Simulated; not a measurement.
All-electron atom: the actinium ion Ac67+ in [Ne] 3s2 3p5.5 3d4 4f0.5 (fractional occupations, a model configuration). Calculated with a radial shooting solver on a logarithmic mesh with Libxc functionals: scalar-relativistic Kohn-Sham, exchange-only r2SCAN, spin-polarised, spherical densities, finite nucleus; open shells are filled with parallel spins first (spin-orbit coupling, left out, can overturn this in heavy ions); meta-GGA in the generalised Kohn-Sham scheme; Fermi nuclear charge, rms radius 5.6697 fm.

Normalised radial functions P(r) = r R(r), r in bohr:

r            3s up
0.0005648   0.3655
0.0007966   0.4641
0.001133    0.5855
0.001598    0.7226
0.002254    0.8711
0.003179    1.0141
0.004521    1.1203
0.006377    1.1283
0.008995    0.9621
0.01279     0.5236
0.01804    -0.2012
0.02545    -1.0886
0.0359     -1.7251
0.05104    -1.4508
0.072       0.0794
0.1016      2.1121
0.1444      2.9590
0.2037      1.9543
0.2873      0.6063
0.4053      0.0719
0.5763      0.0021
0.8129      0.0000

3s up: eigenvalue -9448.7 eV, 2 radial nodes at r = 0.0166, 0.0710 bohr, <r> = 0.148 bohr, 90 % of the charge inside 0.217 bohr.

The run behind this took 0.11 s of wall time on one thread of AMD EPYC 7R43. The host was shared with other jobs.
